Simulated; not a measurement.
Computed with an electronic-structure code on PBE0-D4/def2-TZVP structures; ΔE is electronic, products minus reactants. CCSD(T)/CBS adds triple-zeta CCSD(T) − MP2 to the extrapolated MP2 energy (def2 sets, frozen cores). This one scheme is used for every species. DFT in def2-TZVPP. def2 core potentials past Kr. For Sn outer-core shells are correlated without core-valence functions, which leaves a few kJ/mol of doubt a bond. One conformer a species, not always the lowest.

Consider the ligand exchange at the Sn–O bond: `CC[O][SnH3]` + NH₃ → `[NH2][SnH3]` + ethanol.

`CC[O][SnH3]`:

```xyz
12

C     0.965   -0.985    1.474
C    -0.104   -0.491    0.528
O     0.460    0.452   -0.351
Sn   -0.686    1.283   -1.718
H     1.377   -0.152    2.048
H     0.555   -1.720    2.172
H     1.779   -1.451    0.916
H    -0.931   -0.048    1.107
H    -0.527   -1.345   -0.025
H    -1.290    0.031   -2.712
H     0.360    2.343   -2.536
H    -1.958    2.083   -0.904
```

NH₃:

Cartesian coordinates in Å:
```
N -0.181 -0.019 -0.215
H 0.362 0.834 -0.256
H -0.659 -0.025 0.677
H 0.477 -0.789 -0.206
```

`[NH2][SnH3]`:

```xyz
7

N    -0.053   -0.770   -1.027
Sn    0.139    0.561    0.496
H     0.309   -1.687   -0.797
H    -1.013   -0.895   -1.324
H     1.808    0.655    0.827
H    -0.483    2.035   -0.092
H    -0.708    0.100    1.917
```

`CCO`:

```xyz
9

C    -0.634    0.530    0.390
C     0.636   -0.219    0.047
O     0.410   -1.318   -0.812
H    -0.428    1.340    1.094
H    -1.367   -0.143    0.840
H    -1.081    0.975   -0.504
H     1.081   -0.643    0.951
H     1.376    0.468   -0.385
H     0.006   -0.990   -1.620
```

```csv
level,ΔE (kJ/mol)
r2SCAN0,24.7
MP2/def2-TZVPP,27.1
```

What does CCSD(T)/CBS give? (Estimate.)

The program gave: +29.9 kJ/mol. The listed levels differ from it by -5.2, -2.8 kJ/mol.

Largest T1 diagnostic among the species: 0.013.

From r2SCAN to r2SCAN0 (25 % exact exchange), in def2-TZVPP and without D4, ΔE moves by −3.1 kJ/mol. The D4 term adds +4.3 kJ/mol with B3LYP and +2.6 kJ/mol with PBE0; it sums over pairs of atoms, weighted by their polarisabilities, and B3LYP, whose exchange is more repulsive, gets the larger term. Leaving LDA and LC-ωPBE aside and taking each functional with its dispersion term where it has one, the values, not all of them listed here, spread over 8.8 kJ/mol, from PBE-QIDH to B97M-V.

B3LYP here is the variant with VWN-RPA as its local correlation; programs differ in this.

CCSD(T)/CBS has its own doubt, a few kJ/mol and more with outer-core shells, so smaller differences from it don't rank the levels.

Wall times of runs on species here (4 to 12 atoms): LC-wPBE/def2-TZVPP single point (2 runs), 0.75 to 2.7 s each; PBE0-D4/def2-TZVPP single point (4 runs), 0.46 to 4.1 s each; B97M-V/def2-TZVPP single point (4 runs), 1.2 to 12 s each; PBE0-D4/def2-TZVP relaxation (4 runs), 2.4 to 25 s each; CCSD(T)/def2-TZVPP single point (4 runs), 1.6 s to 4.6 min each; PBE0-D4/def2-TZVP vibrational analysis (4 runs), 7.5 s to 2.9 min each. They ran on 2 to 4 threads of AMD EPYC 7R13 or Arm Neoverse V1 (where recorded). Some hosts were shared, so the times are rough. The program was a development build.
